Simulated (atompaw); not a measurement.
## How hard is this plutonium PAW (atompaw) potential?

atompaw 4.2.0.5 input, output lines left out:

```
Pu 94
GGA-PBESOL scalarrelativistic loggrid 2001 logderivrange -6 5 276
7 7 6 5 0 0
7 0 1
7 1 0
6 2 1
5 3 6
0 0 0
c
c
c
c
c
v
v
c
c
c
c
v
v
c
c
c
v
c
v
3
3.00 2.60 2.80 2.20
n
n
y
0.4
n
y
0.35
n
custom polynom2 7 10 vanderbiltortho besselshape
4 0 troulliermartins
2.70
3.00
3.00
2.70
3.00
3.00
3.00
1.60
```

The pseudo-atom Hamiltonian at the reference potential is diagonalised in spherical Bessel functions j_l(qr) that vanish at 20 bohr, with q² up to the cutoff. All-electron valence levels (Ry): 6s -3.5689, 7s -0.2725, 6p -1.6121, 7p -0.0677, 6d -0.0818, 5f -0.1124.

Question: How do the lowest levels (Ry) of each channel move with the cutoff, and are there ghosts?

Answer:

```csv
cutoff (Ry),s #1,s #2,s #3,p #1,p #2,d #1,d #2,f #1,f #2,Σ f·Δε (mRy)
8,-3.5621,-0.2722,-0.0037,-1.6008,-0.0661,-0.0728,0.0490,-0.1054,0.0867,133.1
10,-3.5651,-0.2723,-0.0037,-1.6075,-0.0667,-0.0781,0.0482,-0.1061,0.0867,77.2
15,-3.5662,-0.2724,-0.0038,-1.6097,-0.0672,-0.0806,0.0478,-0.1099,0.0867,36.9
18,-3.5680,-0.2725,-0.0038,-1.6110,-0.0672,-0.0809,0.0478,-0.1105,0.0866,21.2
25,-3.5682,-0.2725,-0.0038,-1.6115,-0.0674,-0.0815,0.0477,-0.1116,0.0865,10.5
30,-3.5686,-0.2725,-0.0038,-1.6119,-0.0674,-0.0815,0.0477,-0.1119,0.0865,5.2
35,-3.5687,-0.2725,-0.0038,-1.6119,-0.0675,-0.0817,0.0477,-0.1121,0.0865,4.0
45,-3.5688,-0.2725,-0.0038,-1.6120,-0.0675,-0.0817,0.0477,-0.1123,0.0865,1.6
50,-3.5688,-0.2725,-0.0038,-1.6120,-0.0675,-0.0817,0.0477,-0.1123,0.0865,1.4
60,-3.5689,-0.2725,-0.0038,-1.6121,-0.0675,-0.0817,0.0477,-0.1124,0.0865,0.6
70,-3.5689,-0.2725,-0.0038,-1.6121,-0.0675,-0.0818,0.0477,-0.1124,0.0865,0.5
400,-3.5689,-0.2725,-0.0038,-1.6121,-0.0675,-0.0818,0.0477,-0.1124,0.0865,0.0
```

Result: no extra level below or beside the all-electron valence levels (s, p, d, f tested); 10 mRy is reached at 30 Ry and 1 mRy at 55 Ry.

Time and hardware: the atompaw run behind this took 2.4 min (wall time) on one thread (processor not recorded).
